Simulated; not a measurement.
Species: the sulfur ion S+. Configuration: [Ne] 3s2 3p3. Method: Dirac Kohn-Sham, revPBE, spin-unpolarised, spherical densities, point nucleus; open shells fill j = l - 1/2 first; computed with a radial shooting solver on a logarithmic mesh with Libxc functionals.

X-ray form factor f0, the Fourier transform of the density (f0(0) = 15):

| sin(theta)/lambda (1/angstrom) | f0 (electrons) |
|---|---|
| 0.05 | 14.628 |
| 0.1 | 13.646 |
| 0.15 | 12.365 |
| 0.2 | 11.083 |
| 0.25 | 9.978 |
| 0.3 | 9.097 |
| 0.4 | 7.870 |
| 0.5 | 7.004 |
| 0.6 | 6.235 |
| 0.8 | 4.777 |
| 1 | 3.566 |
| 1.25 | 2.535 |
| 1.5 | 1.939 |
| 2 | 1.413 |

The calculation behind this took 0.06 s (wall time) on one thread (processor not recorded).
